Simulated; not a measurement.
Results of a calculation; reference values are marked as such.
Lr, 103 electrons, occupied as [Rn] 5f14 7s2 7p1. Level of theory: Dirac Kohn-Sham, BLYP, spin-unpolarised, spherical densities, finite nucleus; open shells are shared between the two j in proportion to 2j + 1; Fermi nuclear charge, rms radius 5.95 fm (estimated from 0.836 A^(1/3) + 0.57 fm) (a radial shooting solver on a logarithmic mesh with Libxc functionals).

Normalised radial functions P(r) = r R(r) (large component), r in bohr:

```
   r/bohr * 6p1/2, o 5f5/2, + 7p3/2 (the largest magnitude, 1.07, reaches the edge; | marks zero, & curves that meet)
0.0005778                             &
0.0009565                             &*
 0.001583                             &*
 0.002621                             &*
 0.004339                             & *
 0.007124                             &  *
  0.01179                             o+  *
  0.01952                             o+   *
  0.03232                             o+ *
  0.05349                          *  + o
  0.08855                      *     +|     o
   0.1466                             +   *        o
   0.2426                             | +    *     o
   0.4016                *     o    + |
   0.6648  o                         +| *
    1.101       o                     |    +                    *
    1.807                    o        |+             *
    2.992                     +     o | *
    4.952                 +           &
    8.197                      +      &
    13.57                            +&
```

6p1/2: eigenvalue -46.538 eV, 4 radial nodes at r = 0.0426, 0.128, 0.294, 0.648 bohr, <r> = 1.30 bohr, 90 % of the charge inside 1.88 bohr. 5f5/2: eigenvalue -15.185 eV, 1 radial node at r = 0.347 bohr, <r> = 0.977 bohr, 90 % of the charge inside 1.55 bohr. 7p3/2: eigenvalue -1.518 eV, 5 radial nodes at r = 0.0540, 0.151, 0.338, 0.737, 1.95 bohr, <r> = 5.65 bohr, 90 % of the charge inside 8.59 bohr.

Cost: the calculation behind this took 0.27 s (wall time) on one thread (processor not recorded).
